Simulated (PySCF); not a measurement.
These compounds are isomers of formula C7H7N3.

A. `N#Cc1ccnn1C1CC1`
B. `Cc1ccc2n[nH]nc2c1`
C. SMILES c1c(C)ccc2cnnn21

Spectrum 1. ¹³C{¹H} NMR (computed): δ 149.0 (C), 147.1 (C), 141.9 (C), 133.8 (CH), 124.8 (CH), 123.4 (CH), 25.3 (CH3).

Spectrum 2. ¹³C{¹H} NMR (computed): δ 139.7 (C), 131.3 (CH), 129.8 (C), 128.9 (CH), 127.3 (CH), 123.4 (CH), 21.3 (CH3).

Spectrum 3. ¹³C{¹H} NMR (computed): δ 141.9 (CH), 121.2 (CH), 120.2 (C), 116.6 (C), 33.7 (CH), 11.8 (CH2).

Theory: σ from GIAO-PBE0/pcSseg-1, geometry from GFN2-xTB, in PySCF 2.14 (single conformer, fast rotation and ring inversion assumed for equivalent nuclei, in vacuum, relativity neglected).

δ = σ(ref) − σ, references computed at the same level: TMS for ¹³C. Shifts are as computed. Against solution values, carbons near 30 ppm lie about +3 ppm off and those near 130 ppm about +5 ppm. Of 1211 compounds with measured shifts, 218 miss one by over three times the rms of a fit or turn the order of signals round; such compounds aren't used in these exercises.

**Question.** Match each spectrum to its structure.

**Answer.** 1–B, 2–C, 3–A.

- Spectrum 1 (B): 7 ¹³C signals; δC 133.8 is an aromatic CH; δC 25.3 is a methyl carbon on an aromatic ring.
- Spectrum 2 (C): 7 ¹³C signals; δC 131.3 is an aromatic CH; δC 21.3 is a methyl carbon on an aromatic ring.
- Spectrum 3 (A): 6 ¹³C signals; δC 141.9 is an aromatic CH next to a ring nitrogen; δC 116.6 is a nitrile carbon.

Cost: 3 timed runs behind this (PBE0/pcSseg-1 NMR shielding; inputs of 17 atoms) took 1.7 to 2.2 min of wall time each, on one thread (processor not recorded).
